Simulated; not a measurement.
Reactions of C₂H₅CdF, SMILES `C[CH2][Cd][F]`.

Isolated molecules relaxed with PBE0-D4/def2-TZVP; ΔE leaves out vibrations. CCSD(T)/CBS is the MP2 limit (def2-TZVPP, def2-QZVPP) plus CCSD(T) − MP2 in def2-TZVPP, frozen cores. This one scheme is used for every species. def2 core potentials past Kr. For Br, Cd outer-core shells are correlated without core-valence functions, which leaves a few kJ/mol of doubt a bond. Scalar relativity is left out up to krypton. One conformer a species, not always the lowest.

(1) Order these by ΔE at CCSD(T)/CBS, lowest first. (Best estimate.)
A. `C[CH2][Cd][F]` + NH₃ → `[NH2][Cd][F]` + `CC`
B. `C[CH2][Cd][F]` + HCl → `[F][Cd][Cl]` + `CC`
C. `C[CH2][Cd][F]` + H₂S → `[F][Cd][SH]` + `CC`
D. `C[CH2][Cd][F]` + H₂ → `[CH3][Cd][F]` + CH₄
E. `C[CH2][Cd][F]` + HBr → `[F][Cd][Br]` + `CC`
F. `C[CH2][Cd][F]` + H–F → `[F][Cd][F]` + `CC`

Largest T1 diagnostic: 0.018, for `[F][Cd][F]`.

Results:

(1) E (-156.4 kJ/mol), B (-130.4 kJ/mol), C (-108.0 kJ/mol), D (-84.5 kJ/mol), F (-37.6 kJ/mol), A (-5.8 kJ/mol).

Wall times of runs on species here (2 to 9 atoms): PBE0-D4/def2-TZVPP single point (15 runs), 0.05 to 2.7 s each; PBE0-D4/def2-TZVP vibrational analysis (15 runs), 0.15 to 57 s each. They ran on 2 to 4 threads of various AMD EPYC and Arm Neoverse processors (where recorded). Some hosts were shared, and the program was a development build.
